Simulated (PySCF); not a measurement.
## How the method changes the constants of InAt

State: ¹Σ⁺ (singlet), closed shell. Set-up: In def2-SVP with ECP28, At def2-SVP with ECP60; scalar-relativistic core potentials (PySCF 2.14). De refers to In + At in their high-spin ground configurations, without counterpoise correction. A positive dipole means In(−)At(+).

```json
{"Level": "RHF", "Re (Å)": "2.912", "ωe (cm⁻¹)": "147", "De (eV)": "2.37", "μ (D)": "-4.00"}
{"Level": "RHF-MP2", "Re (Å)": "2.878", "ωe (cm⁻¹)": "157", "De (eV)": "3.26", "μ (D)": "n/a"}
{"Level": "RHF-SCS-MP2", "Re (Å)": "2.890", "ωe (cm⁻¹)": "154", "De (eV)": "3.14", "μ (D)": "n/a"}
{"Level": "RHF-CCSD", "Re (Å)": "2.889", "ωe (cm⁻¹)": "154", "De (eV)": "3.08", "μ (D)": "n/a"}
{"Level": "RHF-CCSD(T)", "Re (Å)": "2.887", "ωe (cm⁻¹)": "155", "De (eV)": "3.15", "μ (D)": "n/a"}
{"Level": "LDA", "Re (Å)": "2.834", "ωe (cm⁻¹)": "160", "De (eV)": "4.04", "μ (D)": "-2.81"}
{"Level": "PBE", "Re (Å)": "2.895", "ωe (cm⁻¹)": "149", "De (eV)": "3.53", "μ (D)": "-3.17"}
{"Level": "r²SCAN", "Re (Å)": "2.872", "ωe (cm⁻¹)": "154", "De (eV)": "3.45", "μ (D)": "-3.22"}
{"Level": "PBE0", "Re (Å)": "2.873", "ωe (cm⁻¹)": "153", "De (eV)": "3.41", "μ (D)": "-3.39"}
{"Level": "r²SCAN0", "Re (Å)": "2.860", "ωe (cm⁻¹)": "156", "De (eV)": "3.35", "μ (D)": "-3.38"}
{"Level": "M06-2X", "Re (Å)": "2.889", "ωe (cm⁻¹)": "150", "De (eV)": "3.04", "μ (D)": "-4.18"}
{"Level": "CAM-B3LYP", "Re (Å)": "2.871", "ωe (cm⁻¹)": "154", "De (eV)": "3.24", "μ (D)": "-3.51"}
```

Task: Which functional lies closest to RHF-CCSD(T) in De, which farthest, and by how much do they differ from it?

Result: Closest is CAM-B3LYP (-1.6 pm in Re, -0.6 % in ωe, +0.09 eV in De against RHF-CCSD(T) in the same basis), farthest LDA (-5.3 pm in Re, +3.2 % in ωe, +0.89 eV in De). CCSD(T) converges more slowly with the basis than the functionals do and binds too weakly in this one, so the order can change at the basis-set limit.

Task: What does a quarter of exact exchange do here, going from PBE to PBE0?

Result: PBE0 less PBE: -2.2 pm in Re, +2.7 % in ωe, -0.12 eV in De. Exact exchange removes part of the self-interaction that spreads semilocal densities, and in most molecules shortens and stiffens the bond and lowers De.

Task: What does a quarter of exact exchange do here, going from r²SCAN to r²SCAN0?

Result: r²SCAN0 less r²SCAN: -1.2 pm in Re, +1.3 % in ωe, -0.10 eV in De. Exact exchange removes part of the self-interaction that spreads semilocal densities, and in most molecules shortens and stiffens the bond and lowers De.

Correlated steps freeze 8 core orbitals. Correlated levels converge slowly with the basis: in double zeta they bind strong bonds too weakly, by up to about 1 eV, and carry superposition errors of some tenths. Spin–orbit coupling is left out, which matters for elements this heavy, above all for dissociation energies. Where the molecule has an RHF reference, its open-shell atoms are computed with UHF.

The whole job (state search and all levels along the bond) took about 1.7 min on 1 thread of Intel Xeon Platinum 8259CL @ 2.50GHz (shared host), peak memory 0.58 GiB.
